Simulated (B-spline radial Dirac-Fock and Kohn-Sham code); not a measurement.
# Ionisation of each subshell: Ra⁶⁵⁺

System: the Ra⁶⁵⁺ ion, configuration [Ar] 3d5; nuclear rms radius 5.7211 fm (A = 226).

Model: Dirac-Fock (average of configuration) total-energy differences with a finite nucleus, the Breit interaction including its frequency dependence, and self-energy and vacuum-polarisation corrections. Program: a radial atomic solver. Electron correlation is not included. Energies are counted from the vacuum level.

All terms are in eV, carry their sign (relaxation lowers the binding energy) and add up to the binding energy; ⟨r⟩ is the mean radius of the orbital in the initial state.

```
subshell  −ε (Koopmans)  relaxation    Gaunt  retardation      QED  binding energy  ⟨r⟩ (bohr)
      1s       109415.0      -47.79  -454.88        43.35  -219.11        108736.6       0.015
      2s        24021.8      -14.32   -54.92         4.10   -35.77         23920.9       0.060
   2p1/2        23306.5      -18.27   -90.47         8.28    -2.31         23203.7       0.049
   2p3/2        20193.2      -14.54   -58.25        13.15    -4.66         20129.0       0.058
      3s         9056.2       -2.05   -13.01         1.19    -9.24          9033.1       0.151
   3p1/2         8752.5       -2.60   -21.12         1.98    -0.99          8729.8       0.142
   3p3/2         7966.9       -1.95   -13.74         3.41    -1.49          7953.1       0.157
      3d         7464.8       -2.72    -8.03         1.35     0.20          7455.6       0.139
```

For the deepest level, K (1s), the Breit terms make up -0.378 % of the binding energy, QED -0.202 % and orbital relaxation -0.044 %.

Going to the tabulated ground configuration of the next ion removes an electron from M4,5 (3d), computed at 7455.6 eV. NIST lists 7380 ± 30 eV as the ionisation energy of this species (theoretical), -75.61 eV from the computed value. Where a p, d or f shell is open in either ion the computed value averages over both j values and all terms, while the table refers to the lowest levels; that difference holds spin-orbit splitting (largest in heavy or highly charged ions), term energies where several electrons share open shells, and correlation, and it can reach 10 % or more.
